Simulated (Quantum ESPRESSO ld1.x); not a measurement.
Question: Species: Lr. Configuration: [Hg] 5f14 6p5 7s2 7p2 (not the ground configuration). Method: scalar-relativistic Kohn-Sham, LDA (Slater exchange, Perdew-Wang correlation), spin-polarised, spherical densities, point nucleus; open shells are filled with parallel spins first; computed with ld1.x of Quantum ESPRESSO 7.5. Some entries of the table are withheld. Estimate them.

orbital,occ.,eigenvalue (eV),<r^2> (bohr^2),<r> (bohr)
1s up,1,-154248,0.0001857,0.01138
1s down,1,-154247,0.0001857,0.01138
2s up,1,-30187.8,0.002734,0.04778
2s down,1,-30187.8,0.002734,0.04778
2p up,3,-23830.9,0.002642,0.04635
2p down,3,-23830.9,0.002642,0.04635
3s up,1,-7890.22,0.01762,0.1239
3s down,1,-7890.18,0.01762,0.1239
3p up,3,-6172.34,0.02001,0.1312
3p down,3,-6172.30,0.02001,0.1312
3d up,5,-4955.60,0.01686,0.1202
3d down,5,-4955.57,0.01686,0.1202
4s up,1,-2142.28,0.07954,0.2655
4s down,1,-2142.22,0.07954,0.2655
4p up,3,-1585.08,0.09672,0.2919
4p down,3,-1585.02,0.09672,0.2919
4d up,5,-1121.67,0.1044,0.3014
4d down,5,-1121.61,0.1044,0.3014
4f up,7,-661.783,0.09729,0.2898
4f down,7,-661.725,0.09729,0.2898
5s up,1,-508.731,0.3188,0.5339
5s down,1,-508.626,0.3188,0.5339
5p up,3,-328.012,0.4182,0.6103
5p down,3,-327.902,0.4181,0.6102
5d up,5,-166.828,0.5601,0.7022
5d down,5,-166.667,0.5593,0.7018
6s up,1,-80.2570,1.513,1.164
6s down,1,-79.6299,1.510,1.163
6p up,3,-38.2241,2.455,1.477
6p down,2,-37.4900,2.454,1.477
5f up,7,(1),(2),0.9785
5f down,7,(3),(4),0.9747
7s up,1,-9.1462,10.52,3.058
7s down,1,-8.3512,10.44,3.043
7p up,2,-3.1731,(5),4.475
7p down,0,-2.3643,(6),4.653

Answer: 
(1) 5f up eigenvalue (eV): -20.6453
(2) 5f up <r^2> (bohr^2): 1.157
(3) 5f down eigenvalue (eV): -20.2592
(4) 5f down <r^2> (bohr^2): 1.147
(5) 7p up <r^2> (bohr^2): 22.73
(6) 7p down <r^2> (bohr^2): 24.87

Cost: the calculation behind this took 1.7 s (wall time) on one thread (processor not recorded).
